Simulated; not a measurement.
Effect of the nuclear size on the francium ion Fr2+, [Hg] 6p5. All-electron calculation, Dirac Kohn-Sham, exchange-only LDA, spin-unpolarised, spherical densities, finite nucleus; open shells are shared between the two j in proportion to 2j + 1; Fermi nuclear charge, rms radius 5.6951 fm. Program: a radial shooting solver on a logarithmic mesh with Libxc functionals. The rms radius is varied about that value; shifts are against it.

rms radius (fm)  total energy shift (eV)  density at nucleus (e/bohr^3)  1s1/2 shift (meV)  2s1/2 shift (meV)  5p1/2 shift (meV)  6s1/2 shift (meV)  6p1/2 shift (meV)  6p3/2 shift (meV)  7s1/2 (empty) shift (meV)
5.0345                             -48.3                      4.326e+06             -19000              -3030             -0.239              -7.09              0.263              0.692                      -1.28
5.4274                             -19.9                      4.168e+06              -7830              -1250             -0.100              -2.93              0.108              0.286                     -0.528
5.6951                                 0                      4.069e+06              0.000              0.000              0.000              0.000              0.000              0.000                      0.000
6.2134                              39.9                      3.897e+06              15700               2510              0.207               5.87             -0.216             -0.573                       1.06
7.0733                               110                      3.653e+06              43200               6900              0.589               16.1             -0.592              -1.58                       2.91

Slopes of the eigenvalues against <r^2> in GHz/fm^2, as finite differences over the two radii next to the reference (eigenvalue slopes, not the field-shift constants of lines): 1s1/2 622000, 2s1/2 99300, 5p1/2 8.11, 6s1/2 232, 6p1/2 -8.57, 6p3/2 -22.7, 7s1/2 (empty) 41.9.

Cost: 5 timed runs behind this took 0.17 s of wall time each, on one thread (processor not recorded).
